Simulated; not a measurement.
Results of a calculation; reference values are marked as such.
Species: Ru III. Configuration: [Ar] 3d10 4s1 4p6 4d7 (not the ground configuration).

Code: a radial shooting solver on a logarithmic mesh with Libxc functionals. Model: scalar-relativistic Kohn-Sham, PBEsol, spin-polarised, spherical densities, finite nucleus; open shells are filled with parallel spins first (spin-orbit coupling, left out, can overturn this in heavy ions); Fermi nuclear charge, rms radius 4.4809 fm.

Energy parts (hartree):
total: -4524.86000
kinetic: 4678.54619
electron-nucleus: -10883.46482
Hartree: 1810.46611
exchange-correlation: -130.40748

Orbitals (lengths in bohr, moments of r in powers of bohr; <r^-3> diverges for s and p1/2):
\begin{tabular}{lrrrrrr}
orbital & occ. & eigenvalue (hartree) & <r^-3> & <r^2> & <r> & <1/r> \\ \hline
1s up & 1 & -806.6018 & - & 0.001511 & 0.03345 & 45.85 \\
1s down & 1 & -806.5918 & - & 0.001511 & 0.03345 & 45.85 \\
2s up & 1 & -116.7402 & - & 0.02503 & 0.1457 & 10.36 \\
2s down & 1 & -116.7155 & - & 0.02503 & 0.1457 & 10.36 \\
2p up & 3 & -104.6709 & 2998 & 0.01970 & 0.1270 & 10.05 \\
2p down & 3 & -104.6502 & 2999 & 0.01970 & 0.1270 & 10.05 \\
3s up & 1 & -21.27808 & - & 0.1859 & 0.4029 & 3.593 \\
3s down & 1 & -21.25690 & - & 0.1857 & 0.4028 & 3.593 \\
3p up & 3 & -17.31254 & 514.7 & 0.1890 & 0.4032 & 3.422 \\
3p down & 3 & -17.28949 & 514.8 & 0.1888 & 0.4030 & 3.423 \\
3d up & 5 & -10.92575 & 69.37 & 0.1768 & 0.3842 & 3.194 \\
3d down & 5 & -10.89687 & 69.41 & 0.1763 & 0.3838 & 3.196 \\
4s up & 1 & -3.67186 & - & 1.155 & 1.010 & 1.357 \\
4s down & 0 & -3.54701 & - & 1.158 & 1.011 & 1.358 \\
4p up & 3 & -2.55749 & 81.46 & 1.409 & 1.110 & 1.217 \\
4p down & 3 & -2.43437 & 81.23 & 1.421 & 1.114 & 1.214 \\
4d up & 5 & -0.97510 & 6.594 & 2.574 & 1.472 & 0.9031 \\
4d down & 2 & -0.86908 & 6.286 & 2.747 & 1.515 & 0.8824 \\
\end{tabular}

The highest occupied level is 4d down at -23.649 eV. The configuration is held as typed, so some empty levels lie below it. Summed over all electrons, <r^2> = 31.45 bohr^2, which gives a Langevin (diamagnetic) susceptibility term of -24.9 x 10^-6 cm^3/mol. The density falls to 0.001 e/bohr^3 at r = 3.46 bohr. Spin moment in Bohr magnetons: 4. The electron density at the nucleus is 1.121e+05 e/bohr^3 (large components only).

Cost: the run behind this took 0.17 s of wall time on one thread (processor not recorded).
